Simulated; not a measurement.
```yaml
crystal:
  periodic: [false, false, false]
  atoms:
    - {symbol: Ge, position_ang: [2.802754, -0.163717, -0.349060]}
    - {symbol: Ge, position_ang: [-1.161438, -1.741364, 1.248381]}
    - {symbol: Ge, position_ang: [0.561448, 2.457133, 0.874473]}
    - {symbol: Ge, position_ang: [-1.660863, 1.146462, 0.843803]}
    - {symbol: Ge, position_ang: [0.252945, -0.504158, -2.757754]}
    - {symbol: Te, position_ang: [-2.933183, -0.191821, 2.615026]}
    - {symbol: Te, position_ang: [1.263432, 1.861150, -1.652845]}
    - {symbol: Te, position_ang: [1.037892, -0.018724, 1.871694]}
    - {symbol: Te, position_ang: [1.842746, -2.272432, -1.596050]}
    - {symbol: Te, position_ang: [-2.005723, -0.572508, -1.097669]}
basis:
  gaussian: {orbitals: def2-TZVP}
magnetization: {spin_polarized: true, initial_magnetization: 2}
hamiltonian: {xc: pbe0, dispersion: d4}
scf: {omitted_lower_state_checks: [starts]}
output: {orbitals: {seedname: orbitals}}
```

```sh
$ dft run in.yaml --threads 4 --pin off --events-out ev --progress --plain --max-ram 6963MiB
```

(1) Does this run fit into the memory that it is given?

## Answers

(1) No. It has 490 basis functions, and the program plans for 14 GiB where 7 GiB are given.

Cost: the PBE0-D4/def2-TZVP single point behind this (10 atoms in its input) lasted 18 s of wall time on 4 threads of Arm Neoverse V1. The host was shared with other jobs. The program was a development build.
